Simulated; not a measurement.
Rg I, 111 electrons, occupied as [Rn] 5f14 6d10 7s1 (a chosen configuration; the ground configuration is not known).

Calculated with a radial shooting solver on a logarithmic mesh with Libxc functionals: non-relativistic Kohn-Sham, exchange-only B88, spin-polarised, spherical densities, point nucleus; open shells are filled with parallel spins first (spin-orbit coupling, left out, can overturn this in heavy ions); relativity is left out, which matters for an element this heavy.

Energy parts (hartree):
total: -40076.4179
kinetic: 40076.4179
electron-nucleus: -95030.6415
Hartree: 15464.7897
exchange: -586.9840

Orbitals (lengths in bohr, moments of r in powers of bohr; <r^-3> diverges for s and p1/2; r(max) is where P^2 peaks; r(90%) holds 90 % of the orbital's charge):
[
 {"orbital": "1s up", "occ.": "1", "eigenvalue (hartree)": "-5451.981", "r(max)": "0.009040", "<r^-3>": "-", "<r>": "0.01361", "r(90%)": "0.0242"},
 {"orbital": "1s down", "occ.": "1", "eigenvalue (hartree)": "-5451.980", "r(max)": "0.009040", "<r^-3>": "-", "<r>": "0.01361", "r(90%)": "0.0242"},
 {"orbital": "2s up", "occ.": "1", "eigenvalue (hartree)": "-982.3455", "r(max)": "0.04867", "<r^-3>": "-", "<r>": "0.05655", "r(90%)": "0.0865"},
 {"orbital": "2s down", "occ.": "1", "eigenvalue (hartree)": "-982.3456", "r(max)": "0.04867", "<r^-3>": "-", "<r>": "0.05655", "r(90%)": "0.0865"},
 {"orbital": "2p up", "occ.": "3", "eigenvalue (hartree)": "-956.3202", "r(max)": "0.03757", "<r^-3>": "50550", "<r>": "0.04759", "r(90%)": "0.0766"},
 {"orbital": "2p down", "occ.": "3", "eigenvalue (hartree)": "-956.3202", "r(max)": "0.03757", "<r^-3>": "50550", "<r>": "0.04759", "r(90%)": "0.0766"},
 {"orbital": "3s up", "occ.": "1", "eigenvalue (hartree)": "-263.6063", "r(max)": "0.1300", "<r^-3>": "-", "<r>": "0.1388", "r(90%)": "0.202"},
 {"orbital": "3s down", "occ.": "1", "eigenvalue (hartree)": "-263.6063", "r(max)": "0.1300", "<r^-3>": "-", "<r>": "0.1388", "r(90%)": "0.202"},
 {"orbital": "3p up", "occ.": "3", "eigenvalue (hartree)": "-250.3280", "r(max)": "0.1214", "<r^-3>": "11900", "<r>": "0.1311", "r(90%)": "0.194"},
 {"orbital": "3p down", "occ.": "3", "eigenvalue (hartree)": "-250.3280", "r(max)": "0.1214", "<r^-3>": "11900", "<r>": "0.1311", "r(90%)": "0.194"},
 {"orbital": "3d up", "occ.": "5", "eigenvalue (hartree)": "-225.4872", "r(max)": "0.09385", "<r^-3>": "2211", "<r>": "0.1127", "r(90%)": "0.173"},
 {"orbital": "3d down", "occ.": "5", "eigenvalue (hartree)": "-225.4872", "r(max)": "0.09385", "<r^-3>": "2211", "<r>": "0.1127", "r(90%)": "0.173"},
 {"orbital": "4s up", "occ.": "1", "eigenvalue (hartree)": "-73.70300", "r(max)": "0.2769", "<r^-3>": "-", "<r>": "0.2869", "r(90%)": "0.406"},
 {"orbital": "4s down", "occ.": "1", "eigenvalue (hartree)": "-73.70293", "r(max)": "0.2769", "<r^-3>": "-", "<r>": "0.2869", "r(90%)": "0.406"},
 {"orbital": "4p up", "occ.": "3", "eigenvalue (hartree)": "-67.16942", "r(max)": "0.2723", "<r^-3>": "3363", "<r>": "0.2838", "r(90%)": "0.406"},
 {"orbital": "4p down", "occ.": "3", "eigenvalue (hartree)": "-67.16937", "r(max)": "0.2723", "<r^-3>": "3363", "<r>": "0.2838", "r(90%)": "0.406"},
 {"orbital": "4d up", "occ.": "5", "eigenvalue (hartree)": "-54.87996", "r(max)": "0.2581", "<r^-3>": "587.8", "<r>": "0.2749", "r(90%)": "0.403"},
 {"orbital": "4d down", "occ.": "5", "eigenvalue (hartree)": "-54.87993", "r(max)": "0.2581", "<r^-3>": "587.8", "<r>": "0.2749", "r(90%)": "0.403"},
 {"orbital": "4f up", "occ.": "7", "eigenvalue (hartree)": "-37.55973", "r(max)": "0.2116", "<r^-3>": "166.4", "<r>": "0.2534", "r(90%)": "0.383"},
 {"orbital": "4f down", "occ.": "7", "eigenvalue (hartree)": "-37.55971", "r(max)": "0.2116", "<r^-3>": "166.4", "<r>": "0.2534", "r(90%)": "0.383"},
 {"orbital": "5s up", "occ.": "1", "eigenvalue (hartree)": "-17.61646", "r(max)": "0.5426", "<r^-3>": "-", "<r>": "0.5619", "r(90%)": "0.787"},
 {"orbital": "5s down", "occ.": "1", "eigenvalue (hartree)": "-17.61639", "r(max)": "0.5426", "<r^-3>": "-", "<r>": "0.5619", "r(90%)": "0.787"},
 {"orbital": "5p up", "occ.": "3", "eigenvalue (hartree)": "-14.76931", "r(max)": "0.5510", "<r^-3>": "940.5", "<r>": "0.5754", "r(90%)": "0.812"},
 {"orbital": "5p down", "occ.": "3", "eigenvalue (hartree)": "-14.76922", "r(max)": "0.5510", "<r^-3>": "940.5", "<r>": "0.5754", "r(90%)": "0.812"},
 {"orbital": "5d up", "occ.": "5", "eigenvalue (hartree)": "-9.59767", "r(max)": "0.5689", "<r^-3>": "146.7", "<r>": "0.6081", "r(90%)": "0.874"},
 {"orbital": "5d down", "occ.": "5", "eigenvalue (hartree)": "-9.59754", "r(max)": "0.5689", "<r^-3>": "146.8", "<r>": "0.6081", "r(90%)": "0.874"},
 {"orbital": "5f up", "occ.": "7", "eigenvalue (hartree)": "-3.00719", "r(max)": "0.6077", "<r^-3>": "30.99", "<r>": "0.6986", "r(90%)": "1.05"},
 {"orbital": "5f down", "occ.": "7", "eigenvalue (hartree)": "-3.00708", "r(max)": "0.6077", "<r^-3>": "30.99", "<r>": "0.6986", "r(90%)": "1.05"},
 {"orbital": "6s up", "occ.": "1", "eigenvalue (hartree)": "-2.58933", "r(max)": "1.101", "<r^-3>": "-", "<r>": "1.192", "r(90%)": "1.68"},
 {"orbital": "6s down", "occ.": "1", "eigenvalue (hartree)": "-2.59002", "r(max)": "1.101", "<r^-3>": "-", "<r>": "1.191", "r(90%)": "1.68"},
 {"orbital": "6p up", "occ.": "3", "eigenvalue (hartree)": "-1.66982", "r(max)": "1.173", "<r^-3>": "174.4", "<r>": "1.302", "r(90%)": "1.86"},
 {"orbital": "6p down", "occ.": "3", "eigenvalue (hartree)": "-1.66999", "r(max)": "1.173", "<r^-3>": "174.7", "<r>": "1.300", "r(90%)": "1.86"},
 {"orbital": "6d up", "occ.": "5", "eigenvalue (hartree)": "-0.28278", "r(max)": "1.421", "<r^-3>": "15.34", "<r>": "1.805", "r(90%)": "2.78"},
 {"orbital": "6d down", "occ.": "5", "eigenvalue (hartree)": "-0.27558", "r(max)": "1.418", "<r^-3>": "15.76", "<r>": "1.774", "r(90%)": "2.71"},
 {"orbital": "7s up", "occ.": "1", "eigenvalue (hartree)": "-0.13121", "r(max)": "3.035", "<r^-3>": "-", "<r>": "3.764", "r(90%)": "5.69"},
 {"orbital": "7s down", "occ.": "0", "eigenvalue (hartree)": "-0.09559", "r(max)": "2.970", "<r^-3>": "-", "<r>": "3.781", "r(90%)": "5.80"}
]

The highest occupied level is 7s up at -3.570 eV. Summed over all electrons, <r^2> = 86.59 bohr^2, which gives a Langevin (diamagnetic) susceptibility term of -68.6 x 10^-6 cm^3/mol.

The run behind this needed 0.68 s of wall time on one thread (processor not recorded).
